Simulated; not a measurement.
Consider the atomization: `COB(O)S` → B• + C• + 5 H• + 2 O• + S•.

Calculated with an electronic-structure code (gas phase, PBE0-D4/def2-TZVP geometries, no zero-point term in ΔE). CCSD(T)/CBS is frozen-core, at the limit of the def2 triple- and quadruple-zeta sets. Open shells (•) are unrestricted, without spin–orbit coupling. Spin–orbit coupling would lower the free atoms: a little for B, C, O, S. Each species was taken in one conformer, which may not be the lowest.

`COB(O)S`:

```xyz
10

C    -1.227    0.926   -0.452
O    -0.342   -0.123   -0.784
B     0.619   -0.557    0.072
O     1.441   -1.573   -0.306
S     0.825    0.198    1.722
H    -0.681    1.855   -0.260
H    -1.822    0.675    0.431
H    -1.895    1.077   -1.299
H     1.230   -1.882   -1.192
H     1.850   -0.595    2.069
```

```
  species  CCSD(T)/CBS(def2) energy (Eh)
`COB(O)S`                     -614.09602
       B•                      -24.60238
       C•                      -37.78987
       H•                       -0.50000
       O•                      -75.00509
       S•                     -397.67833
```

Task: Work out ΔE.

Result: ΔE = 5 × (-0.50000) + 2 × (-75.00509) + (-24.60238) + (-37.78987) + (-397.67833) − (-614.09602) = 1.51526 Eh = +950.8 kcal/mol.

Largest T1 diagnostic among the species: 0.014.

The D4 term adds +7.3 kcal/mol with B3LYP and +3.8 kcal/mol with PBE0; it sums over pairs of atoms, weighted by their polarisabilities, and B3LYP, whose exchange is more repulsive, gets the larger term. From PBE to PBE0 (25 % exact exchange), in def2-TZVPP and without D4, ΔE moves by −20.4 kcal/mol: exact exchange takes away binding that semilocal exchange gives to molecules.

B3LYP here is the variant with VWN-RPA as its local correlation; programs differ in this.

Wall times of runs on species here (10 atoms): PBE0-D4/def2-TZVPP single point, 4.3 s on 2 threads; CCSD(T)/def2-TZVPP single point, 12 s on one NVIDIA H100 GPU, with 2 threads; PBE0-D4/def2-TZVP relaxation, 52 s on one NVIDIA H100 GPU, with 2 threads. The processor was AMD EPYC 7R13. The hosts and some GPUs were shared, so the times are rough. The program was a development build.
